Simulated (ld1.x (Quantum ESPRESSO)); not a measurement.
# Logarithmic derivatives: radon (Rn), TM

ld1.x (Quantum ESPRESSO) 7.5 input, shortened:

```
&input
   title='Rn', zed=86., rel=2, dft='PBE', iswitch=3,
   config='[Xe] 4f14 5d10 6s2 6p6', rel_dist='average'
 /
 &inputp
   pseudotype=2, tm=.true., lloc=0,
   nlcc=.true., new_core_ps=.true., rcore=1.20
 /
3
6P  2  1   6.00   0.00  1.70  1.70  0.0
5D  3  2  10.00   0.00  1.42  1.42  0.0
6S  1  0   2.00   0.00  1.75  1.75  0.0
 &test
   configts(1)='5d10 6s2 6p6'
 /
```

Open shells are filled in proportion to 2j + 1 (rel_dist='average').

The phase is arctan(r·u′/u) with u = r·R(r), unwrapped; energies in Ry, scanned from -5 to 5 Ry. A pole is an energy at which the radial function vanishes at the test radius. The pseudo phase is shifted by a multiple of π to meet the all-electron one at the reference energy, and phase errors are pseudo minus all-electron; the curves can meet again beyond the range given. Levels narrower than the energy grid can be missing from the lists of poles.

Question: For each channel, where are the poles, and over which energies does the pseudopotential scatter like the atom?

Answer:

```json
{"channel": "s", "radius (bohr)": "1.90", "reference energy (Ry)": "-1.60", "poles, all-electron": "2.48", "poles, pseudo": "2.20", "unbroken range about the reference energy with phases within 0.05 rad": "below 4.9", "phase error 1 Ry above the reference energy (rad)": "-0.003"}
{"channel": "p1/2", "radius (bohr)": "1.90", "reference energy (Ry)": "-0.76", "poles, all-electron": "4.53", "poles, pseudo": "4.07", "unbroken range about the reference energy with phases within 0.05 rad": "the whole range", "phase error 1 Ry above the reference energy (rad)": "-0.007"}
{"channel": "p3/2", "radius (bohr)": "1.90", "reference energy (Ry)": "-0.50", "poles, all-electron": "none", "poles, pseudo": "4.76", "unbroken range about the reference energy with phases within 0.05 rad": "below 1.1", "phase error 1 Ry above the reference energy (rad)": "-0.031"}
{"channel": "d3/2", "radius (bohr)": "1.90", "reference energy (Ry)": "-3.57", "poles, all-electron": "-3.11", "poles, pseudo": "-3.10", "unbroken range about the reference energy with phases within 0.05 rad": "below 0.4", "phase error 1 Ry above the reference energy (rad)": "+0.007"}
{"channel": "d5/2", "radius (bohr)": "1.90", "reference energy (Ry)": "-3.25", "poles, all-electron": "-2.71", "poles, pseudo": "-2.70", "unbroken range about the reference energy with phases within 0.05 rad": "below 0.8", "phase error 1 Ry above the reference energy (rad)": "+0.006"}
```

Phases in the p3/2 channel:

```json
{"E (Ry)": "-5.00", "all-electron": "1.309", "pseudo": "1.290"}
{"E (Ry)": "-4.74", "all-electron": "1.299", "pseudo": "1.281"}
{"E (Ry)": "-4.48", "all-electron": "1.288", "pseudo": "1.270"}
{"E (Ry)": "-4.22", "all-electron": "1.275", "pseudo": "1.259"}
{"E (Ry)": "-3.96", "all-electron": "1.262", "pseudo": "1.246"}
{"E (Ry)": "-3.70", "all-electron": "1.247", "pseudo": "1.232"}
{"E (Ry)": "-3.44", "all-electron": "1.230", "pseudo": "1.216"}
{"E (Ry)": "-3.18", "all-electron": "1.211", "pseudo": "1.198"}
{"E (Ry)": "-2.92", "all-electron": "1.190", "pseudo": "1.177"}
{"E (Ry)": "-2.66", "all-electron": "1.165", "pseudo": "1.153"}
{"E (Ry)": "-2.40", "all-electron": "1.136", "pseudo": "1.125"}
{"E (Ry)": "-2.14", "all-electron": "1.102", "pseudo": "1.092"}
{"E (Ry)": "-1.88", "all-electron": "1.061", "pseudo": "1.052"}
{"E (Ry)": "-1.62", "all-electron": "1.011", "pseudo": "1.004"}
{"E (Ry)": "-1.36", "all-electron": "0.949", "pseudo": "0.944"}
{"E (Ry)": "-1.10", "all-electron": "0.870", "pseudo": "0.867"}
{"E (Ry)": "-0.84", "all-electron": "0.769", "pseudo": "0.767"}
{"E (Ry)": "-0.58", "all-electron": "0.636", "pseudo": "0.635"}
{"E (Ry)": "-0.32", "all-electron": "0.461", "pseudo": "0.460"}
{"E (Ry)": "-0.06", "all-electron": "0.237", "pseudo": "0.232"}
{"E (Ry)": "0.20", "all-electron": "-0.028", "pseudo": "-0.043"}
{"E (Ry)": "0.46", "all-electron": "-0.305", "pseudo": "-0.334"}
{"E (Ry)": "0.72", "all-electron": "-0.556", "pseudo": "-0.596"}
{"E (Ry)": "0.98", "all-electron": "-0.759", "pseudo": "-0.807"}
{"E (Ry)": "1.24", "all-electron": "-0.916", "pseudo": "-0.967"}
{"E (Ry)": "1.50", "all-electron": "-1.036", "pseudo": "-1.088"}
{"E (Ry)": "1.76", "all-electron": "-1.127", "pseudo": "-1.180"}
{"E (Ry)": "2.02", "all-electron": "-1.199", "pseudo": "-1.252"}
{"E (Ry)": "2.28", "all-electron": "-1.256", "pseudo": "-1.310"}
{"E (Ry)": "2.54", "all-electron": "-1.303", "pseudo": "-1.357"}
{"E (Ry)": "2.80", "all-electron": "-1.341", "pseudo": "-1.396"}
{"E (Ry)": "3.06", "all-electron": "-1.373", "pseudo": "-1.429"}
{"E (Ry)": "3.32", "all-electron": "-1.401", "pseudo": "-1.458"}
{"E (Ry)": "3.58", "all-electron": "-1.425", "pseudo": "-1.483"}
{"E (Ry)": "3.84", "all-electron": "-1.446", "pseudo": "-1.505"}
{"E (Ry)": "4.10", "all-electron": "-1.465", "pseudo": "-1.526"}
{"E (Ry)": "4.36", "all-electron": "-1.482", "pseudo": "-1.545"}
{"E (Ry)": "4.62", "all-electron": "-1.497", "pseudo": "-1.562"}
{"E (Ry)": "4.88", "all-electron": "-1.510", "pseudo": "-1.579"}
```

Cost: the run behind this needed 1.8 s of wall time on one thread (processor not recorded).
